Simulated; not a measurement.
**Reading a saddle point**

A first-order saddle point of CH4BCl2F, singlet, PBE0-D4/def2-TZVP, with one imaginary mode of 1173i cm⁻¹:

```tsv
atom	x (Å)	y (Å)	z (Å)
B1	0.0594	0.6479	-0.5227
F2	1.4142	-0.0196	-1.0518
Cl3	-1.1255	0.6523	-1.8499
Cl4	0.4661	2.1984	0.2513
H5	0.8455	-0.5650	-0.2112
C6	-0.2698	-0.5890	0.6299
H7	-1.1623	-0.0731	0.9896
H8	0.3793	-0.6918	1.5049
H9	-0.6070	-1.5601	0.2596
```

Basis: def2-TZVPP and def2-QZVPP; cores frozen in the correlated methods. Extrapolation: Hartree–Fock as exp(−7.88 √X), correlation as X^−2.97.

Problem. Which contacts change along the imaginary mode, and what lies on either side? (Judge from chemistry; the calculation decides.)

Solution. By the calculation: The step is BCl₂F ([F][B]([Cl])[Cl]) + CH₄ → CH₃BCl₂ ([CH3][B]([Cl])[Cl]) + HF, with the molecules in contact on both sides. Shortening one way: B1–C6, F2–H5; lengthening the same way: B1–F2, H5–C6.
```csv
pair,one side (Å),saddle (Å),other side (Å)
B1–C6,3.49,1.72,1.55
F2–H5,2.97,1.15,0.93
B1–F2,1.31,1.60,3.75
H5–C6,1.09,1.40,3.02
```

Problem. Which side is lower, and how far does the saddle lie above each? (An estimate is asked for; the value comes from the calculation.)

Solution. The calculation gives: The side with B1–F2, H5–C6 short is lower by 1.150 eV; the saddle lies 2.599 eV above it and 1.449 eV above the other (CCSD(T) at an estimated basis limit (MP2 extrapolated from triple and quadruple zeta, plus CCSD(T) − MP2 in triple zeta); electronic energies).

T1 diagnostic: at most 0.011.

Labels in which every atom is bracketed show which atoms are joined, not bond orders.

For scale, one of the runs: CCSD(T)/def2-TZVPP, 233 basis functions (an equivalent command: `dft run in.yaml --threads 4`). Time: 28 s of wall clock on 4 CPU threads; the host was shared. Peak host memory: 4.4 GiB.
